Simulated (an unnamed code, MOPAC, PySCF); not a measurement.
Pair of molecules: H2 (SMILES [H][H]) (first 2 atoms) with C3H6O (SMILES CC(C)=O); geometry from B3LYP-D3(BJ)/def2-TZVP, rigid monomers moved along the line of their centres of mass till H2···O6 is 3.59 Å.
(charge 0, multiplicity 1):
```xyz
12

H     -0.348    -0.232    -0.370
H     -0.255    -0.432     0.342
C      0.641    -0.161     6.155
C      0.452     0.138     4.684
C      0.514     1.594     4.280
O      0.260    -0.742     3.877
H      1.633     0.168     6.477
H     -0.086     0.394     6.752
H      0.533    -1.228     6.336
H      0.416     1.690     3.202
H     -0.288     2.150     4.772
H      1.456     2.039     4.609
```

Counterpoise-corrected where a basis set is named; no monomer relaxation. Rows marked so take none.

Frozen-core correlation. Rows in 3-21G, 6-31G* carry no dispersion term and start afresh at each structure (6-31G* with six Cartesian d functions). MP2/6-31G* freezes PySCF's default core. The state that PM7 reach isn't checked; PM7 holds dispersion and hydrogen-bond terms.

Codes used: the unnamed code with Gaussian orbitals; MOPAC for PM7 (differences of heats of formation); PySCF for 3-21G rows, 6-31G* rows, the dispersion terms. Values without a source in brackets are computed.

Other levels give for the interaction energy: PBE/def2-TZVPPD -1.5; B3LYP/def2-TZVPPD -0.7; B3LYP-D3(BJ)/def2-TZVPPD -1.4; wB97M-V/def2-TZVPPD -1.6; CCSD(T)/aug-cc-pVDZ -1.5 kJ/mol.

What do these common cheap choices give for the same quantity: PM7, HF/3-21G (no counterpoise), HF/6-31G*, HF/6-31G* (no counterpoise), BP86/6-31G* (no counterpoise), B3LYP/3-21G (no counterpoise), M06-2X/6-31G* (no counterpoise), MP2/6-31G*?

PM7 -0.6; HF/3-21G (no counterpoise) -1.2; HF/6-31G* -0.7; HF/6-31G* (no counterpoise) -1.2; BP86/6-31G* (no counterpoise) -0.8; B3LYP/3-21G (no counterpoise) -1.2; M06-2X/6-31G* (no counterpoise) -2.0; MP2/6-31G* -0.8 kJ/mol. They span -2.0 to -0.6 kJ/mol.
